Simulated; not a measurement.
Th29+, configuration [Kr] 4d10 4f14 5s1 (the NIST ground configuration).

Method: scalar-relativistic Kohn-Sham, r2SCAN, spin-polarised, spherical densities, finite nucleus; open shells are filled with parallel spins first (spin-orbit coupling, left out, can overturn this in heavy ions); meta-GGA in the generalised Kohn-Sham scheme; Fermi nuclear charge, rms radius 5.7848 fm; computed with a radial shooting solver on a logarithmic mesh with Libxc functionals.

Energy parts (eV):
part                       energy
total                  -709259.37
kinetic                 827243.38
electron-nucleus      -1738562.53
Hartree                 213583.93
exchange-correlation    -11524.15

Orbitals (lengths in bohr, moments of r in powers of bohr):
| orbital | occ. | eigenvalue (eV) | <r> |
|---|---|---|---|
| 1s up | 1 | -110863.2 | 0.01410 |
| 1s down | 1 | -110862.8 | 0.01410 |
| 2s up | 1 | -21252.53 | 0.05920 |
| 2s down | 1 | -21252.30 | 0.05920 |
| 2p up | 3 | -17926.63 | 0.05484 |
| 2p down | 3 | -17926.39 | 0.05484 |
| 3s up | 1 | -5926.079 | 0.1524 |
| 3s down | 1 | -5925.824 | 0.1524 |
| 3p up | 3 | -4992.923 | 0.1561 |
| 3p down | 3 | -4992.657 | 0.1561 |
| 3d up | 5 | -4154.280 | 0.1419 |
| 3d down | 5 | -4153.990 | 0.1419 |
| 4s up | 1 | -2062.651 | 0.3292 |
| 4s down | 1 | -2061.948 | 0.3291 |
| 4p up | 3 | -1753.266 | 0.3519 |
| 4p down | 3 | -1752.506 | 0.3517 |
| 4d up | 5 | -1431.026 | 0.3629 |
| 4d down | 5 | -1430.096 | 0.3625 |
| 4f up | 7 | -1088.150 | 0.3545 |
| 4f down | 7 | -1087.159 | 0.3539 |
| 5s up | 1 | -971.8583 | 0.6354 |
| 5s down | 0 | -966.2374 | 0.6349 |

The highest occupied level is 5s up at -971.86 eV. The spin density at the nucleus is 7199 e/bohr^3 (1s 30, 2s 12, 3s 9, 4s 6, 5s 7142). Summed over all electrons, <r^2> = 5.566 bohr^2, which gives a Langevin (diamagnetic) susceptibility term of -4.41 x 10^-6 cm^3/mol.

Run time: the run behind this took 0.17 s of wall time on one thread (processor not recorded).
